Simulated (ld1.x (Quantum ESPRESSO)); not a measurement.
# Ra: TM pseudisation with LDA (PZ), scalar-relativistic reference atom.

* Element: Ra
* Generator: ld1.x (Quantum ESPRESSO) 7.5
* Type: norm-conserving Troullier–Martins (Kleinman–Bylander form)
* Functional: LDA (PZ)
* Relativity: scalar-relativistic
* Frozen core: [Xe] 4f14 5d10 6s2
* Valence charge: 8
* Reference configuration: 6p6 6d0 7s1.5 7p0 (charge +0.5)
* Partial waves: 7s (bound): rc 2.95 bohr; 6p (bound): rc 3.35 bohr; 6d (bound, empty): rc 4.10 bohr
* Local potential: the d channel
* Core correction: Bessel-smoothed model core inside 2.35 bohr

Poles of the logarithmic derivatives, all-electron (AE) and pseudo (PS). s: poles at 0.3, 3.6 (AE) and -0.5, 0.4, 4.0 (PS) Ry. p: poles at -1.4, 1.1, 4.7 (AE) and -1.4, 1.0, 4.1 (PS) Ry. d: poles at 0.0, 2.5 (AE) and 0.0, 2.4 (PS) Ry. Test radius 4.44 bohr.

- Cutoffs needed: 8 Ry and 25 Ry (the cutoffs (Ry, on a coarse ladder) from which the occupation-weighted sum of valence levels, in a spherical-Bessel basis at the reference potential, stays within 10 and 1 mRy of its value at 400 Ry)
- Ghost test: ghost state, extra bound levels that the all-electron valence spectrum of the same l lacks: s at -7.3 eV; a true bound ghost makes a file unfit for plane-wave use (spherical-Bessel basis up to 400 Ry, 20 bohr box)
- Configuration tests: 2 of 9 tests not solved or not reliable; not counted: 6p6 6d0 7s2 7p0 (solver errors, printed error -383 eV); 6p6 6d1 7s1 7p0 (solver errors, printed error -385 eV)

Time and hardware: the run behind this took 2.6 s on one thread (processor not recorded).
